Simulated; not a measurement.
The program was given this input:
Input:
```yaml
crystal:
  periodic: [false, false, false]
  atoms:
    - {symbol: Se, position_ang: [-0.27871786, 0.18447138, 0.09593514]}
    - {symbol: F, position_ang: [-0.96339424, -1.56202050, 0.18018716]}
    - {symbol: F, position_ang: [0.76894108, 1.51828774, -0.70995482]}
    - {symbol: F, position_ang: [1.24738731, -0.65315911, 0.16734601]}
basis:
  gaussian:
    orbitals: def2-SVP
hamiltonian:
  xc: blyp
magnetization: {spin_polarized: true, initial_magnetization: 1}
accuracy: high
```

Question: Estimate the <S^2> that BLYP/def2-SVP returns for this input.

Answer: 0.751

Question: What is the computed number of basis functions (BLYP/def2-SVP)?

Answer: 74

Question: Give the total energy at the level BLYP/def2-SVP.

Answer: -2700.504793 Ha
